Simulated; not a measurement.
Consider the ligand exchange at the Si–C bond: `[SiH3]/C=C1\C[Se]1` + `[OH][GaH][F]` → `[F][GaH][O][SiH3]` + `C=C1C[Se]1`.

Program: an electronic-structure code. Geometries: PBE0-D4/def2-TZVP. ΔE: electronic, gas phase. CBS: MP2 limit from def2 TZ/QZ plus the TZ coupled-cluster correction, frozen cores. Functionals use def2-TZVPP. B3LYP here is the variant with VWN-RPA as its local correlation; programs differ in this. For Ga, Se outer-core shells are correlated without core-valence functions, which leaves a few kJ/mol of doubt a bond. Scalar relativity is left out up to krypton. Each species was taken in one conformer, which may not be the lowest.

CCSD(T)/CBS gives -93.1 kJ/mol.

(1) Another level gave -89.3 kJ/mol. Which?
A. r2SCAN-D4/def2-TZVPP
B. HF/def2-TZVPP
C. B3LYP-D4/def2-TZVPP
D. PBE0-D4/def2-TZVPP

Largest T1 diagnostic among the species: 0.015.

Results:

(1) A. r2SCAN-D4 -89.3, B3LYP-D4 -94.4, HF/def2-TZVPP -120.7, PBE0-D4 -84.4 kJ/mol.

The D4 term adds +3.1 kJ/mol with B3LYP and +1.9 kJ/mol with PBE0; it sums over pairs of atoms, weighted by their polarisabilities, and B3LYP, whose exchange is more repulsive, gets the larger term. From PBE to PBE0 (25 % exact exchange), in def2-TZVPP and without D4, ΔE moves by −7.5 kJ/mol.

CCSD(T)/CBS has its own doubt, a few kJ/mol and more with outer-core shells, so smaller differences from it don't rank the levels.

Wall-clock times of runs on species here (5 to 11 atoms): PBE0-D4/def2-TZVPP single point (4 runs), 1.6 to 3.8 s each on 2 to 4 threads; CCSD(T)/def2-TZVPP single point (4 runs), 3.7 s to 2.2 min each on 2 to 4 threads, plus one NVIDIA H100 GPU for one of the runs. They ran on various AMD EPYC and Arm Neoverse processors (where recorded). Some hosts and some GPUs were shared, and the program was a development build.
